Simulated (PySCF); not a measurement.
C5H8F3NO.
SMILES with atom numbers: `[CH3:1][CH2:2][C:3](=[O:4])[NH:5][CH2:6][C:7]([F:8])([F:9])[F:10]` (hydrogens: H11, H12, H13 on C1; H14, H15 on C2; H16 on N5; H17, H18 on C6)

The same species was optimised twice, with GFN2-xTB and with PBE0-D3(BJ)/def2-SVP (PySCF), and the same property calculations (PySCF, gas phase) were run on both structures.

```
     coordinate  GFN2-xTB  PBE0-D3(BJ)/def2-SVP  change
      C6–C7 (Å)     1.527                 1.513  -0.014
      C1–C2 (Å)     1.523                 1.516  -0.007
      N5–C6 (Å)     1.436                 1.429  -0.007
      C3=O4 (Å)     1.206                 1.212  +0.006
      C7–F8 (Å)     1.338                 1.333  -0.005
      C7–F9 (Å)     1.335                 1.331  -0.004
     C7–F10 (Å)     1.347                 1.343  -0.004
      C3–N5 (Å)     1.369                 1.371  +0.002
      C2–C3 (Å)     1.515                 1.516  +0.001
   C2–C3–O4 (°)     125.0                 123.3    -1.7
   C1–C2–C3 (°)     111.2                 112.6    +1.4
   C2–C3–N5 (°)     113.5                 114.5    +1.0
   C6–C7–F8 (°)     112.0                 111.0    -1.0
  F9–C7–F10 (°)     106.3                 107.2    +0.9
  F8–C7–F10 (°)     106.7                 107.6    +0.9
   F8–C7–F9 (°)     107.4                 108.2    +0.8
   C6–C7–F9 (°)     112.9                 112.1    -0.8
C1–C2–C3–O4 (°)        15                    15       0
C2–C3–N5–C6 (°)       176                   176       0
C3–N5–C6–C7 (°)      -112                  -108      +4
N5–C6–C7–F8 (°)      -179                  -178      +1
```

Rotational constants: A = 3062, B = 611.7, C = 594.2 MHz (GFN2-xTB) against A = 3060, B = 619.1, C = 602.0 MHz (PBE0-D3(BJ)/def2-SVP). Point groups within 0.08 Å: C1 and C1. Atoms that the bonding makes alike are paired by their places after alignment.

On the GFN2-xTB structure: HOMO (eV) -7.79 [PBE0/pcSseg-1]; LUMO (eV) 0.44 [PBE0/pcSseg-1]; dipole (D) 3.36 [PBE0/pcSseg-1]; GIAO shielding of C1 (ppm) 176.7 [PBE0/pcSseg-1]; GIAO shielding of C2 (ppm) 155.8 [PBE0/pcSseg-1]; GIAO shielding of C3 (ppm) 13.0 [PBE0/pcSseg-1]; GIAO shielding of O4 (ppm) -73.3 [PBE0/pcSseg-1]; GIAO shielding of N5 (ppm) 147.6 [PBE0/pcSseg-1]; GIAO shielding of C6 (ppm) 143.0 [PBE0/pcSseg-1]; GIAO shielding of C7 (ppm) 53.2 [PBE0/pcSseg-1]; GIAO shielding of F8/F9/F10 (mean) (ppm) 261.8 [PBE0/pcSseg-1].

**Question.** What do these properties become on the PBE0-D3(BJ)/def2-SVP structure?

**Answer.** 
| property | level | on GFN2-xTB | on PBE0-D3(BJ)/def2-SVP | change |
| --- | --- | --- | --- | --- |
| HOMO (eV) | PBE0/pcSseg-1 | -7.79 | -7.72 | +0.07 |
| LUMO (eV) | PBE0/pcSseg-1 | 0.44 | 0.42 | -0.02 |
| dipole (D) | PBE0/pcSseg-1 | 3.36 | 3.41 | +0.05 |
| energy, GFN2-xTB geometry as zero (kcal/mol) | PBE0/pcSseg-1 | 0.0 | -0.5 | -0.5 |
| GIAO shielding of C1 (ppm) | PBE0/pcSseg-1 | 176.7 | 174.9 | -1.8 |
| GIAO shielding of C2 (ppm) | PBE0/pcSseg-1 | 155.8 | 154.4 | -1.4 |
| GIAO shielding of C3 (ppm) | PBE0/pcSseg-1 | 13.0 | 11.0 | -2.0 |
| GIAO shielding of O4 (ppm) | PBE0/pcSseg-1 | -73.3 | -81.9 | -8.6 |
| GIAO shielding of N5 (ppm) | PBE0/pcSseg-1 | 147.6 | 148.4 | +0.8 |
| GIAO shielding of C6 (ppm) | PBE0/pcSseg-1 | 143.0 | 143.4 | +0.4 |
| GIAO shielding of C7 (ppm) | PBE0/pcSseg-1 | 53.2 | 55.0 | +1.8 |
| GIAO shielding of F8/F9/F10 (mean) (ppm) | PBE0/pcSseg-1 | 261.8 | 266.2 | +4.4 |

The heavy atoms differ by 0.041 Å rms after alignment (one structure mirrored). Among bonds between heavy atoms C6–C7 changes most (-0.014 Å). Changes are differences of the printed values. Neither structure is proved a minimum here.

Conformer computed: `[CH3:1][CH2:2][C:3](=[O:4])[NH:5][CH2:6][C:7]([F:8])([F:9])[F:10]`: C1–C2–C3–O4 15°, C2–C3–N5–C6 176°, C3–N5–C6–C7 -108°, N5–C6–C7–F8 -178°.

Wall-clock times with 18 atoms in the input: PBE0/pcSseg-1 NMR shielding (2 runs), 31 to 38 s each; PBE0-D3(BJ)/def2-SVP geometry optimisation, 2 min. They ran on one thread (processor not recorded). The times give a sense of scale, and aren't a controlled comparison.
